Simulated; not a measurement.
Reactions of CH₆B₂O, SMILES `BCBO`.

Program: an electronic-structure code. Geometries: PBE0-D4/def2-TZVP. ΔE: electronic, gas phase. CBS: MP2 limit from def2 TZ/QZ plus the TZ coupled-cluster correction, frozen cores. This one scheme is used for every species. Functionals use def2-TZVPP. B3LYP here is the variant with VWN-RPA as its local correlation; programs differ in this. Triplets are unrestricted, without spin–orbit coupling. For Se outer-core shells are correlated without core-valence functions, which leaves a few kJ/mol of doubt a bond. Scalar relativity is left out up to krypton. Each species was taken in one conformer, which may not be the lowest. Close contacts that the SMILES don't draw, and that count in the energies: H···Si 1.63 Å in `O[SiH]1C[SiH2]1`.

```json
{"reaction": "`BCBO` + `F[SiH2][SiH]1C[SiH2]1` → `BCB[SiH2]F` + `O[SiH]1C[SiH2]1`", "B3LYP-D4 (eV)": "1.17", "PBE-D4 (eV)": "1.25"}
{"reaction": "`BCBO` + `CN[SiH2][SiH3]` → `BN(C)[SiH2][SiH3]` + `CBO`", "B3LYP-D4 (eV)": "-1.46", "PBE-D4 (eV)": "-1.42"}
{"reaction": "`BCBO` + `OB[SiH2][AlH2]` → `BOB[SiH2][AlH2]` + `CBO`", "B3LYP-D4 (eV)": "-1.16", "PBE-D4 (eV)": "-1.06"}
{"reaction": "`BCBO` → `[CH2]` (triplet) + `BBO`", "B3LYP-D4 (eV)": "5.34", "PBE-D4 (eV)": "5.50"}
{"reaction": "`BCBO` + HCl → `BCBCl` + H₂O", "B3LYP-D4 (eV)": "0.46", "PBE-D4 (eV)": "0.42"}
{"reaction": "`BCBO` + `CC[SiH2][SiH3]` → `BCBCC` + `O[SiH2][SiH3]`", "B3LYP-D4 (eV)": "0.58", "PBE-D4 (eV)": "0.65"}
{"reaction": "`BCBO` + `OC(F)=[Se]` → `BCOC(F)=[Se]` + `BO`", "B3LYP-D4 (eV)": "0.97", "PBE-D4 (eV)": "1.07"}
{"reaction": "`BCBO` + `CC(C)CS` → `BCBS` + `CC(C)CO`", "B3LYP-D4 (eV)": "0.84", "PBE-D4 (eV)": "0.78"}
{"reaction": "`BCBO` + `CN1B[SiH]1C` → `BCB(C)O` + `CN1B[SiH2]1`", "B3LYP-D4 (eV)": "-0.08", "PBE-D4 (eV)": "-0.09"}
{"reaction": "`BCBO` + HCl → `OBCl` + `BC`", "B3LYP-D4 (eV)": "-0.85", "PBE-D4 (eV)": "-0.82"}
```

Give the CCSD(T)/CBS values in the same order. (Estimate.)

The calculation gave: 1.17, -1.46, -1.04, 5.45, 0.40, 0.56, 1.02, 0.86, -0.08, -0.82 eV.

Largest T1 diagnostic: 0.017, for `BOB[SiH2][AlH2]`.

Wall times of runs on species here (2 to 15 atoms): PBE-D4/def2-TZVPP single point (28 runs), 0.25 to 24 s each on 2 to 4 threads, plus one NVIDIA H100 GPU for one of the runs; PBE0-D4/def2-TZVP vibrational analysis (22 runs), 0.8 s to 5.5 min each on 2 to 4 threads. They ran on various AMD EPYC, Arm Neoverse and Intel Xeon processors (where recorded). Some hosts and some GPUs were shared with other jobs. The program was a development build.
